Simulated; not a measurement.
The numbers below are computed, except where a source is named.
All-electron atom: Hs II in [Rn] 5f14 6d5 7s2. Level of theory: scalar-relativistic Kohn-Sham, r2SCAN, spin-polarised, spherical densities, finite nucleus; open shells are filled with parallel spins first (spin-orbit coupling, left out, can overturn this in heavy ions); meta-GGA in the generalised Kohn-Sham scheme; Fermi nuclear charge, rms radius 5.97 fm (estimated from 0.836 A^(1/3) + 0.57 fm) (a radial shooting solver on a logarithmic mesh with Libxc functionals). Some entries of the table are withheld. Estimate them.

| orbital | occ. | eigenvalue (eV) | <1/r> (bohr^-1) |
|---|---|---|---|
| 1s down | 1 | -174310.9 | 170.6 |
| 1s up | 1 | -174310.9 | 170.6 |
| 2s up | 1 | -34905.62 | 40.33 |
| 2s down | 1 | -34905.41 | 40.33 |
| 2p up | 3 | -26893.05 | 29.85 |
| 2p down | 3 | -26892.86 | 29.85 |
| 3s up | 1 | -9279.558 | 14.51 |
| 3s down | 1 | -9279.536 | 14.51 |
| 3p up | 3 | -7124.313 | 11.66 |
| 3p down | 3 | -7124.285 | 11.66 |
| 3d up | 5 | -5707.777 | 10.55 |
| 3d down | 5 | -5707.662 | 10.55 |
| 4s up | 1 | -2606.226 | 6.351 |
| 4s down | 1 | -2606.098 | 6.350 |
| 4p up | 3 | -1906.238 | 5.277 |
| 4p down | 3 | -1906.153 | 5.277 |
| 4d up | 5 | -1364.168 | 4.731 |
| 4d down | 5 | -1364.044 | 4.731 |
| 4f up | 7 | -846.2198 | 4.375 |
| 4f down | 7 | -846.0873 | 4.375 |
| 5s up | 1 | -654.3981 | 2.971 |
| 5s down | 1 | -653.9789 | 2.971 |
| 5p up | 3 | -425.9906 | 2.469 |
| 5p down | 3 | -425.6598 | 2.468 |
| 5d up | 5 | -232.1304 | 2.101 |
| 5d down | 5 | -231.8666 | 2.101 |
| 6s up | 1 | -116.7257 | 1.310 |
| 6s down | 1 | -115.3945 | 1.326 |
| 6p up | 3 | -59.3582 | 1.002 |
| 6p down | 3 | -56.2719 | 1.023 |
| 5f up | 7 | (1) | 1.625 |
| 5f down | 7 | (2) | 1.635 |
| 7s up | 1 | -17.0413 | 0.5029 |
| 6d up | 5 | -15.7768 | 0.6646 |
| 7s down | 1 | -14.1998 | 0.4596 |
| 6d down | 0 | -11.7529 | 0.6489 |

Answer. 
(1) 5f up eigenvalue (eV): -53.7798
(2) 5f down eigenvalue (eV): -53.1521

Time and hardware: the calculation behind this needed 0.3 s of wall time on one thread (processor not recorded).
